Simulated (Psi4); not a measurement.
CH₆BF₂N, singlet, at a GFN2-xTB geometry. Base run: Psi4 with CCSD(T)/def2-SVP.

Here is a job for Psi4.
```
memory 2 GB

molecule {
0 1
B    -0.03251853    0.08231065    0.18774247
F     1.16854393    0.01679905    0.84933792
F    -0.96551246   -0.71432893    0.80360592
C    -0.52133673    1.53837521   -0.28467880
H    -0.73956551    2.15673066    0.58127857
H    -1.42929927    1.48768985   -0.87980199
H     0.24015455    2.05427598   -0.86361097
N     0.31796319   -0.84945569   -1.22069848
H    -0.51029628   -0.92733916   -1.80062719
H     0.59027145   -1.76410322   -0.87073889
H     1.08632273   -0.42509972   -1.72874421
}

set {
  basis def2-svp
  freeze_core true
}

energy('ccsd(t)')
print_variables()
```

Variants of this job, named by their change:

```csv
change,ΔE vs base (mEh),MP2 correlation (Eh),basis functions,core-seconds (rough)
base,0.000,-0.78838,100,100
method = fno-ccsd(t),0.000,-0.78838,100,80
method = ccsd,?,-0.78838,100,80
method = mp4,-1.268,-0.78838,100,50
method = mp2,56.354,-0.78820,100,5
method = qcisd(t),-0.682,-0.78838,100,90
method = dlpno-mp2,56.514,-0.78804,100,8
method = mp3,?,-0.78820,100,9
```

Question: What belongs in the gaps?

Answer: 
- method = ccsd, ΔE vs base (mEh): 16.767
- method = mp3, ΔE vs base (mEh): 27.329
